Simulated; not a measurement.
Starting geometry of a relaxation: C2H10OSi2 (intended: SMILES COC[SiH2][SiH3]), torsions set: C1-O2-C3-Si4 = 0 deg, O2-C3-Si4-Si5 = -120 deg, H6-C1-O2-C3 = 180 deg.

```xyz
15

C      0.7741    -0.2970     1.8342
O     -0.4676     0.3483     2.0025
C     -1.1960     0.2738     0.7978
Si    -0.1765    -0.6472    -0.4656
Si     0.2020     0.6778    -2.2231
H      1.3789    -0.2583     2.7676
H      0.6387    -1.3503     1.5014
H      1.3435     0.2334     1.0437
H     -1.4017     1.2888     0.3908
H     -2.1478    -0.2863     0.9358
H     -0.9042    -1.8476    -0.9028
H      1.1068    -1.0403     0.1344
H      0.9279     1.8772    -1.7799
H     -1.0831     1.0742    -2.8176
H      1.0051    -0.0465    -3.2191
```
Charge 0, spin multiplicity 1.

Task: What does the optimisation end at, by PBE0/def2-TZVP, restricted?

Result: After 19 energy evaluations the energy has fallen by 2.06 eV and the intended bonds are there. The end point (C1): minimum. The set torsions now read 78, 176, 179°.

Final geometry:
Distances (Å): C1–O2 1.401, C1–H6 1.090, C1–H7 1.098, C1–H8 1.099, O2–C3 1.411, C3–Si4 1.909, C3–H9 1.101, C3–H10 1.095, Si4–Si5 2.344, Si4–H11 1.489, Si4–H12 1.491, Si5–H13 1.489, Si5–H14 1.489, Si5–H15 1.488; angles (°): O2–C1–H6 107.3, O2–C1–H7 112.2, O2–C1–H8 111.3, H6–C1–H7 108.8, H6–C1–H8 108.9, H7–C1–H8 108.3, C1–O2–C3 113.4, O2–C3–Si4 114.8, O2–C3–H9 110.9, O2–C3–H10 106.5, Si4–C3–H9 110.2, Si4–C3–H10 107.5, H9–C3–H10 106.5, C3–Si4–Si5 110.0, C3–Si4–H11 109.1, C3–Si4–H12 111.7, Si5–Si4–H11 109.7, Si5–Si4–H12 108.4, H11–Si4–H12 107.8, Si4–Si5–H13 110.5, Si4–Si5–H14 110.6, Si4–Si5–H15 110.5, H13–Si5–H14 108.1, H13–Si5–H15 108.4, H14–Si5–H15 108.5.

Another start of this set ends 0.076 eV lower at this level (same bonds; that end against this one: another conformation, O–C–Si–Si torsions 52° against 176°; C1). Bonds are judged by distance (1.2 times the sum of covalent radii, 1.32 for bridging hydrogen, 1.5 where pieces are held stiffly; atoms across a flat four-ring of two O, N, S or halogen bridges, and doubly bridged s-block atoms, are not joined).
